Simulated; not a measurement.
Reactions of CH8B2SSi (`CB([SiH3])BS`).

Gas-phase electronic energies from the program, PBE0-D4/def2-TZVP geometries. CCSD(T)/CBS adds triple-zeta CCSD(T) − MP2 to the extrapolated MP2 energy (def2 sets, frozen cores). This one scheme is used for every species. Double bonds are as drawn, so ΔE can hold a change between cis and trans. DFT in def2-TZVPP. No spin–orbit coupling; open shells (•) take unrestricted orbitals. One conformer a species, not always the lowest.

```
                                                   reaction  CCSD(T)/CBS(def2) (kJ/mol)
                    `CB([SiH3])BS` + H₂ → `CB[SiH3]` + `BS`                         -17
  `CB([SiH3])BS` + `F/C=C/Cl` → `F/C=C(\Cl)BS` + `CB[SiH3]`                         -42
                `CB([SiH3])BS` + H₂O → `CB(O)[SiH3]` + `BS`                        -138
`CB([SiH3])BS` + `C=NC(=C)F` → `C=NB(C)[SiH3]` + `C=C(F)BS`                        -159
               `CB([SiH3])BS` + CH₃OH → `COBS` + `CB[SiH3]`                           ?
                  `CB([SiH3])BS` + H₂S → `SBS` + `CB[SiH3]`                           ?
                  `CB([SiH3])BS` + H₂O → `OBS` + `CB[SiH3]`                        -112
                 `CB([SiH3])BS` + HCl → `SBCl` + `CB[SiH3]`                         -79
          `CB([SiH3])BS` + `BOCO` → `CB(O)[SiH3]` + `BOCBS`                           ?
                  `CB([SiH3])BS` → `C[B][SiH3]`• + `[BH]S`•                         427
```

**Question.** Fill in the missing values. (An estimate is asked.)

**Answer.** The program gave: `CB([SiH3])BS` + CH₃OH → `COBS` + `CB[SiH3]`: -122.3 kJ/mol; `CB([SiH3])BS` + H₂S → `SBS` + `CB[SiH3]`: -71.4 kJ/mol; `CB([SiH3])BS` + `BOCO` → `CB(O)[SiH3]` + `BOCBS`: -197.7 kJ/mol.

Largest T1 diagnostic: 0.018, for `[BH]S`•.

Wall times of runs on species here (2 to 13 atoms): PBE0-D4/def2-TZVPP single point (22 runs), 0.05 to 4.5 s each on 2 to 4 threads; PBE0-D4/def2-TZVP relaxation (22 runs), 0.15 s to 2 min each on 2 to 4 threads; PBE0-D4/def2-TZVP vibrational analysis (18 runs), 0.15 s to 3.1 min each on 2 threads; CCSD(T)/def2-TZVPP single point (22 runs), 0.1 s to 4.9 min each on 2 to 4 threads. They ran on various AMD EPYC, Arm Neoverse and Intel Xeon processors (where recorded). Some hosts were shared with other jobs. The program was a development build.
